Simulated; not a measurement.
All-electron atom: Bh I in [Rn] 5f14 6d4 7s2 7p1 (not the ground configuration). Calculated with a radial shooting solver on a logarithmic mesh with Libxc functionals: scalar-relativistic Kohn-Sham, r2SCAN, spin-polarised, spherical densities, finite nucleus; open shells are filled with parallel spins first (spin-orbit coupling, left out, can overturn this in heavy ions); meta-GGA in the generalised Kohn-Sham scheme; Fermi nuclear charge, rms radius 5.97 fm (estimated from 0.836 A^(1/3) + 0.57 fm).

X-ray form factor f0, the Fourier transform of the density (f0(0) = 107):

sin(theta)/lambda (1/angstrom),f0 (electrons)
0.05,105.362
0.1,101.411
0.15,96.577
0.2,91.582
0.25,86.676
0.3,81.945
0.4,73.192
0.5,65.582
0.6,59.161
0.8,49.289
1,42.213
1.25,35.763
1.5,30.782
2,22.929

Cost: the run behind this took 0.46 s on one thread (processor not recorded).
